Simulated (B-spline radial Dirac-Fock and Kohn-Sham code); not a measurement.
**Internal conversion coefficients of Pu at 1970 keV**

Z = 94 (plutonium), transition energy 1970 keV. These are calculated numbers from a radial atomic solver; the model is a Dirac-Hartree-Slater potential of the neutral atom with a Latter tail (no hole, which puts coefficients of high multipoles low close above an edge), finite nucleus with surface currents. Subshells that would emit electrons below 1 keV are left out, and so is internal pair formation.

The run's input, task.json:

```json
{"items": [{
  "Z": 94,
  "q": 0,
  "cfg": [[1, 0, 2], [2, 0, 2], [2, 1, 6], [3, 0, 2], [3, 1, 6], [3, 2, 10], [4, 0, 2], [4, 1, 6], [4, 2, 10], [4, 3, 14], [5, 0, 2], [5, 1, 6], [5, 2, 10], [5, 3, 6], [6, 0, 2], [6, 1, 6], [7, 0, 2]],
  "A": 244,
  "rrms": 5.8948,
  "do": "conversion",
  "gamma": [1970.0],
  "edges": {"K": 121791.0, "L1": 23104.0, "L2": 22266.0, "L3": 18057.0, "M1": 5933.0, "M2": 5547.0, "M3": 4563.0, "M4": 3970.0, "M5": 3775.0, "N1": 1559.0, "N2": 1380.0, "N3": 1123.0, "N4": 846.0, "N5": 798.0, "N6": 436.0, "N7": 424.0, "O1": 350.0, "O2": 283.0, "O3": 213.0, "O4": 113.0, "O5": 102.0}
}]}
```

Launch: `python xray2_run.py task.json out`

```csv
subshell,electron energy (keV),E2,E5,M1,M2,M3
K,1848.21,0.00281,0.0148,0.00597,0.0143,0.0224
L1,1946.90,0.000455,0.00311,0.00102,0.00255,0.00427
L2,1947.73,8.64e-05,0.00176,0.000121,0.000352,0.000737
L3,1951.94,1.18e-05,0.000117,5.51e-06,1.56e-05,5.85e-05
M1,1964.07,0.000108,0.000774,0.000244,0.000614,0.00104
M2,1964.45,2.34e-05,0.000488,3.26e-05,9.57e-05,0.000202
M3,1965.44,3.34e-06,3.44e-05,1.55e-06,4.47e-06,1.73e-05
M4,1966.03,2.39e-08,1.16e-06,7.18e-09,4.22e-08,2.54e-07
M5,1966.22,2.66e-08,1.68e-07,1.78e-08,2.38e-08,3.64e-08
total,,0.00355,0.0215,0.00750,0.0182,0.0292
```

Question: For a pure M1 transition, what fraction of decays emits a photon?

Answer: 1/(1 + α) = 0.993 with the total α = 0.00750; the total includes the outer subshells that are not listed, and pair formation is not counted.
